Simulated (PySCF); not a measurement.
# Two-component Hartree-Fock for Np⁴⁷⁺ (neptunium, charge +47)

Start: [Kr] 4d10. Calculated with PySCF 2.14 in an even-tempered Gaussian basis (16 s from 6.6 bohr⁻², ratio 2.8; 14 p from 8.5 bohr⁻², ratio 2.8; 9 d from 8.5 bohr⁻², ratio 2.8; 3 f from 38 bohr⁻², ratio 3): generalised Hartree-Fock with the X2C-1e Hamiltonian and a Gaussian nucleus; one run each with spin-orbit coupling (SO) switched off, then screened by Boettger's factors.

```tsv
spinor shell	electrons	ε, spin-free (eV)	ε, screened SO (eV)	weight of nominal j (screened SO)	rms radius, screened SO (bohr)
1s1/2	2	-121610.8	-121527.7	1.000	0.0150
2s1/2	2	-24791.5	-24765.6	1.000	0.0609
2p1/2	2	-20959.5	-23945.1	1.000	0.0510
3s1/2	2	-7972.7	-7964.6	1.000	0.154
3p1/2	2	-6891.6	-7595.6	1.000	0.147
3p3/2	4	-6891.6	-6635.6	1.000	0.165
3d3/2	4	-5952.2	-6066.1	1.000	0.143
3d5/2	6	-5952.2	-5872.0	1.000	0.147
4s1/2	2	-3467.1	-3464.4	1.000	0.319
4p1/2	2	-3072.9	-3296.5	1.000	0.317
4p3/2	4	-3072.9	-2990.0	1.000	0.353
4d3/2	4	-2701.1	-2736.5	1.000	0.335
4d5/2	6	-2701.1	-2676.2	1.000	0.344
```

(1) Where does 2p3/2 lie, and what is the 2p spin-orbit splitting (screened SO)?

| quantity | spin-free | screened SO |
| --- | --- | --- |
| E (hartree) | -27279.46535 | -27370.55513 |
| M_J | 0 | 0 |
| ⟨J²⟩ | 0.000 | 0.000 |
| ⟨L²⟩ | 0.000 | 0.247 |
| ⟨S²⟩ | 0.000 | 0.247 |

Breit and QED terms are absent; they matter most for the inner s and p1/2 levels.

Densities and radii are taken from the X2C orbitals without a picture-change correction, which distorts them close to the nucleus.

Without spin-orbit coupling the j labels of p, d and f shells carry no meaning; the spin-free column gives the mean over the occupied spinors of each nl shell.

Results:

(1) At -19907.0 eV, 4038.1 eV above 2p1/2.
